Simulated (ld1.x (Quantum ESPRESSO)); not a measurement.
# boron: ultrasoft pseudisation with PBEsol, non-relativistic reference atom.

Input for ld1.x (Quantum ESPRESSO) 7.5:

```
&input
   title='B', zed=5., rel=0, dft='PBESOL', iswitch=3,
   config='[He] 2s1 2p2 3d-2',
   nld=3, rlderiv=2.25, eminld=-3.0, emaxld=5.0, deld=0.02
 /
 &inputp
   pseudotype=3, tm=.true., lloc=-1, rcloc=1.55,
   nlcc=.true., new_core_ps=.true., rcore=0.90,
   file_pseudopw='B.UPF', file_wfcaegen='ae.wfc', file_wfcncgen='nc.wfc', file_beta='beta', file_chi='chi', file_wfcusgen='us.wfc'
 /
5
2S  1  0   1.00   0.00  1.75  1.90  0.0
2S  1  0   0.00   4.25  1.75  1.90  0.0
2P  2  1   2.00   0.00  1.65  2.05  0.0
2P  2  1   0.00   0.85  1.65  2.05  0.0
3D  3  2  -2.00   0.25  1.45  1.95  0.0
 &test
   configts(1)='2s1 2p2'
 /
```

Command:

```bash
ld1.x < B.in > B.out
```

Resulting log (shortened: banner, matrices, multipoles, cross overlaps and the repeated all-electron block are left out):

```
Program LD1 v.7.5

     !!!!!!!!!!!!!!!!!!! WARNING !!!!!!!!!!!!!!!!!!!!!!!
     Message from routine ld1_readin:
     US requires at least two energies per channel 3D
     !!!!!!!!!!!!!!!!!!!!!!!!!!!!!!!!!!!!!!!!!!!!!!!!!!!
     --------------------------- All-electron run ----------------------------

     B

     atomic number is  5.00
     dft =PBESOL   lsd =0 sic =0 latt =0  beta=0.20 tr2=1.0E-14
     Exchange-correlation= PBESOL
                           (   1   4  10   8   0   0   0)
     mesh =1059 r(mesh) = 101.04461 a.u. xmin = -7.00 dx = 0.01250
     1 Ry =  13.60569312 eV

     n l     nl                  e(Ry)          e(Ha)          e(eV)
     1 0     1S 1( 2.00)       -13.2765        -6.6383      -180.6365
     2 0     2S 1( 1.00)        -0.7233        -0.3617        -9.8411
     2 1     2P 1( 2.00)        -0.2953        -0.1476        -4.0175

     final scf error:  2.3E-15 reached in  33 iterations

     Etot =     -48.497396 Ry,     -24.248698 Ha,    -659.840683 eV

     Ekin =      48.267646 Ry,      24.133823 Ha,     656.714782 eV
     Encl =    -112.304258 Ry,     -56.152129 Ha,   -1527.977271 eV
     Eh   =      22.749549 Ry,      11.374774 Ha,     309.523379 eV
     Exc  =      -7.210333 Ry,      -3.605166 Ha,     -98.101574 eV

     normalization and overlap integrals

     s(1S/1S) =  1.000000  <r> =   0.3301  <r2> =    0.1481  r(max) =   0.2103
     s(2S/2S) =  1.000000  <r> =   1.9464  <r2> =    4.5643  r(max) =   1.5152
     s(2P/2P) =  1.000000  <r> =   2.2521  <r2> =    6.5446  r(max) =   1.5731

     ------------------------ End of All-electron run ------------------------

     --------------------- Generating US pseudopotential ---------------------

      Generating local potential from pseudized AE potential:
      Matching radius rcloc =   1.5500

      Local pseudo, rcloc= 1.554 Estimated cut-off energy=     9.83 Ry

      Computing core charge for nlcc:

       r > 0.91 : true rho core
      Core charge pseudized with two Bessel functions
      Integrated core pseudo-charge :   0.52

      Wfc   2S  rcut= 1.760  Using Troullier-Martins method
      Wfc-us  2S rcutus= 1.898  Estimated cut-off energy=    12.95 Ry

      Wfc   2S  rcut= 1.760  Using Troullier-Martins method
      Wfc-us  2S rcutus= 1.898  Estimated cut-off energy=    30.79 Ry

      Wfc   2P  rcut= 1.633  Using Troullier-Martins method
      Wfc-us  2P rcutus= 2.045  Estimated cut-off energy=    18.30 Ry

      Wfc   2P  rcut= 1.633  Using Troullier-Martins method
      Wfc-us  2P rcutus= 2.045  Estimated cut-off energy=    25.77 Ry

      Wfc   3D  rcut= 1.441  Using Troullier-Martins method
      Wfc-us  3D rcutus= 1.946  Estimated cut-off energy=    27.13 Ry

     ------------------- End of pseudopotential generation -------------------

     Computing logarithmic derivative in   2.24641
     Computing logarithmic derivative in   2.24641
     Computing the partial wave expansion
     R is outside the sphere for l=    0 j= 0.00
     R is outside the sphere for l=    0 j= 0.00
     R is outside the sphere for l=    1 j= 0.00
     R is outside the sphere for l=    1 j= 0.00
     R is outside the sphere for l=    2 j= 0.00

     ---------------------- Testing the pseudopotential ----------------------

     B

     atomic number is  5.00   valence charge is  3.00
     dft =PBESOL   lsd =0 sic =0 latt =0  beta=0.20 tr2=1.0E-14
     mesh =1059 r(mesh) = 101.04461 xmin = -7.00 dx = 0.01250

     n l     nl             e AE (Ry)        e PS (Ry)    De AE-PS (Ry)
     1 0     2S   1( 1.00)       -0.72331       -0.72331        0.00000
     2 1     2P   1( 2.00)       -0.29528       -0.29528        0.00000

     eps = 4.6E-18  iter =  1

     Etot =     -48.497396 Ry,     -24.248698 Ha,    -659.840683 eV
     Etotps =    -5.331684 Ry,      -2.665842 Ha,     -72.541255 eV

     Ekin =       2.896354 Ry,       1.448177 Ha,      39.406898 eV
     Encl =     -10.367695 Ry,      -5.183848 Ha,    -141.059678 eV
     Ehrt =       3.858485 Ry,       1.929242 Ha,      52.497357 eV
     Ecxc =      -2.194218 Ry,      -1.097109 Ha,     -29.853855 eV
     (Ecc =      -0.584951 Ry,      -0.292475 Ha,      -7.958659 eV)
     Epseu=       0.475391 Ry,       0.237695 Ha,       6.468022 eV

     ---------------------- End of pseudopotential test ----------------------
```

Generation and configuration tests took about 1.5 s on one core of a shared server CPU.

Transferability test of the new file with ld1.x, input:

```
&input
   title='B', zed=5., rel=0, dft='PBESOL', iswitch=2,
   config='[He] 2s1 2p2 3d-2'
 /
 &test
   file_pseudo='B.UPF', nconf=8,
   configts(1)='2s1 2p2',
   configts(2)='2s2 2p1',
   configts(3)='2s2 2p0',
   configts(4)='2s1 2p0',
   configts(5)='2s2 2p0.5',
   configts(6)='2s1 2p1',
   configts(7)='2s0 2p3',
   configts(8)='2s2 2p1.3'
 /
```

```bash
ld1.x < B.test.in > B.test.out
```

Pseudopotential blocks of its output, shortened (energy terms left out):

```
     ---------------------- Testing the pseudopotential ----------------------

     n l     nl             e AE (Ry)        e PS (Ry)    De AE-PS (Ry)
     1 0     2S   1( 1.00)       -0.72331       -0.72331        0.00000
     2 1     2P   1( 2.00)       -0.29528       -0.29528        0.00000

     eps = 2.7E-16  iter =  1

     Etot =     -48.497396 Ry,     -24.248698 Ha,    -659.840682 eV
     Etotps =    -5.331684 Ry,      -2.665842 Ha,     -72.541256 eV

     ---------------------- End of pseudopotential test ----------------------

          ---------------------- Testing the pseudopotential ----------------------

     n l     nl             e AE (Ry)        e PS (Ry)    De AE-PS (Ry)
     1 0     2S   1( 2.00)       -0.68771       -0.68728       -0.00043
     2 1     2P   1( 1.00)       -0.26145       -0.26076       -0.00068

     eps = 9.4E-15  iter =  8

     Etot =     -48.924638 Ry,     -24.462319 Ha,    -665.653607 eV
     Etotps =    -5.759065 Ry,      -2.879532 Ha,     -78.356069 eV
     dEtot_ae =      -0.427242 Ry
     dEtot_ps =      -0.427381 Ry,   Delta E=       0.000139 Ry

     ---------------------- End of pseudopotential test ----------------------

          ---------------------- Testing the pseudopotential ----------------------

     n l     nl             e AE (Ry)        e PS (Ry)    De AE-PS (Ry)
     1 0     2S   1( 2.00)       -1.42385       -1.42269       -0.00116
     2 1     2P   1( 0.00)       -0.97378       -0.97039       -0.00339

     eps = 1.7E-15  iter = 12

     Etot =     -48.326235 Ry,     -24.163117 Ha,    -657.511923 eV
     Etotps =    -5.162308 Ry,      -2.581154 Ha,     -70.236774 eV
     dEtot_ae =       0.171161 Ry
     dEtot_ps =       0.169376 Ry,   Delta E=       0.001784 Ry

     ---------------------- End of pseudopotential test ----------------------

          ---------------------- Testing the pseudopotential ----------------------

     n l     nl             e AE (Ry)        e PS (Ry)    De AE-PS (Ry)
     1 0     2S   1( 1.00)       -2.29827       -2.29479       -0.00348
     2 1     2P   1( 0.00)       -1.85727       -1.84765       -0.00962  !

     eps = 5.6E-17  iter = 10

     Etot =     -46.470064 Ry,     -23.235032 Ha,    -632.257424 eV
     Etotps =    -3.308079 Ry,      -1.654039 Ha,     -45.008702 eV
     dEtot_ae =       2.027332 Ry
     dEtot_ps =       2.023605 Ry,   Delta E=       0.003727 Ry

     ---------------------- End of pseudopotential test ----------------------

          ---------------------- Testing the pseudopotential ----------------------

     n l     nl             e AE (Ry)        e PS (Ry)    De AE-PS (Ry)
     1 0     2S   1( 2.00)       -1.03061       -1.03007       -0.00054
     2 1     2P   1( 0.50)       -0.58884       -0.58737       -0.00147

     eps = 5.3E-15  iter =  9

     Etot =     -48.714690 Ry,     -24.357345 Ha,    -662.797127 eV
     Etotps =    -5.549633 Ry,      -2.774816 Ha,     -75.506599 eV
     dEtot_ae =      -0.217295 Ry
     dEtot_ps =      -0.217949 Ry,   Delta E=       0.000654 Ry

     ---------------------- End of pseudopotential test ----------------------

          ---------------------- Testing the pseudopotential ----------------------

     n l     nl             e AE (Ry)        e PS (Ry)    De AE-PS (Ry)
     1 0     2S   1( 1.00)       -1.43138       -1.43185        0.00048
     2 1     2P   1( 1.00)       -0.98231       -0.98170       -0.00061

     eps = 2.4E-15  iter =  9

     Etot =     -47.876626 Ry,     -23.938313 Ha,    -651.394675 eV
     Etotps =    -4.711042 Ry,      -2.355521 Ha,     -64.096993 eV
     dEtot_ae =       0.620770 Ry
     dEtot_ps =       0.620642 Ry,   Delta E=       0.000128 Ry

     ---------------------- End of pseudopotential test ----------------------

          ---------------------- Testing the pseudopotential ----------------------

     n l     nl             e AE (Ry)        e PS (Ry)    De AE-PS (Ry)
     1 0     2S   1( 0.00)       -0.75298       -0.75279       -0.00020
     2 1     2P   1( 3.00)       -0.32403       -0.32428        0.00024

     eps = 4.3E-15  iter =  7

     Etot =     -48.068841 Ry,     -24.034420 Ha,    -654.009893 eV
     Etotps =    -4.903337 Ry,      -2.451669 Ha,     -66.713303 eV
     dEtot_ae =       0.428555 Ry
     dEtot_ps =       0.428347 Ry,   Delta E=       0.000208 Ry

     ---------------------- End of pseudopotential test ----------------------

          ---------------------- Testing the pseudopotential ----------------------

     n l     nl             e AE (Ry)        e PS (Ry)    De AE-PS (Ry)
     1 0     2S   1( 2.00)       -0.51308       -0.51276       -0.00032
     2 1     2P   1( 1.30)       -0.09866       -0.09830       -0.00035

     eps = 8.3E-15  iter =  9

     Etot =     -48.977924 Ry,     -24.488962 Ha,    -666.378607 eV
     Etotps =    -5.812199 Ry,      -2.906099 Ha,     -79.078993 eV
     dEtot_ae =      -0.480529 Ry
     dEtot_ps =      -0.480515 Ry,   Delta E=      -0.000014 Ry

     ---------------------- End of pseudopotential test ----------------------
```
